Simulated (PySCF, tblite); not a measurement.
Isomers of C9H11P. Computed values, GFN2-xTB/tblite, gas phase, harmonic and unscaled. The method is semi-empirical: single wavenumbers can be off by several per cent or more. One conformer each.

Electronic energies: PBE0/pcSseg-1 single points on the GFN2-xTB geometries (PySCF, gas phase).

```json
{"SMILES": "CP1CCc2ccccc21", "electronic energy, lowest = 0 (kcal/mol)": "0.0"}
{"SMILES": "Cc1cc(C2CC2)ccp1", "electronic energy, lowest = 0 (kcal/mol)": "30.8"}
{"SMILES": "C=CP(C)c1ccccc1", "electronic energy, lowest = 0 (kcal/mol)": "26.1"}
```

**Question.** How do GFN2-xTB zero-point energies change the relative energies?

**Answer.** 
```tsv
SMILES	ZPE (kcal/mol)	of it from modes above 1550 cm⁻¹	electronic (kcal/mol)	with ZPE, lowest = 0 (kcal/mol)	lowest mode (cm⁻¹)	rings
CP1CCc2ccccc21	106.9	52.0	0.0	0.0	100	2
C=CP(C)c1ccccc1	104.7	54.9	26.1	24.0	35	1
Cc1cc(C2CC2)ccp1	107.1	50.2	30.8	31.0	60	2
```

The zero-point energies span 2.4 kcal/mol, from `C=CP(C)c1ccccc1` to `Cc1cc(C2CC2)ccp1`. The order is unchanged.

**Question.** And how do the electronic energies of GFN2-xTB itself compare?

**Answer.** `CP1CCc2ccccc21` 0.0; `C=CP(C)c1ccccc1` 36.0; `Cc1cc(C2CC2)ccp1` 28.1 kcal/mol, lowest = 0. Against the energies above, taken from the same isomer `CP1CCc2ccccc21`, the largest difference is 9.9 kcal/mol.

**Question.** What do entropy and thermal enthalpy add at 298.15 K and 1 bar (rigid rotor, harmonic oscillator, one conformer each)?

**Answer.** 
| SMILES | point group | symmetry number | S (cal/(mol K)) | H − H(0) (kcal/mol) | ZPE + H − H(0) − TS (kcal/mol) |
| --- | --- | --- | --- | --- | --- |
| CP1CCc2ccccc21 | C1 | 1 | 94.2 | 6.51 | 85.3 |
| C=CP(C)c1ccccc1 | C1 | 1 | 102.3 | 7.35 | 81.5 |
| Cc1cc(C2CC2)ccp1 | Cs | 1 | 98.5 | 6.84 | 84.5 |

Wall-clock times with 21 atoms in the input, where recorded: PBE0/pcSseg-1 NMR shielding in PySCF (3 runs), 45 s to 2.9 min each. They ran on one thread of Arm Neoverse N1 or Arm Neoverse V1 (where recorded). Some hosts were shared with other jobs.
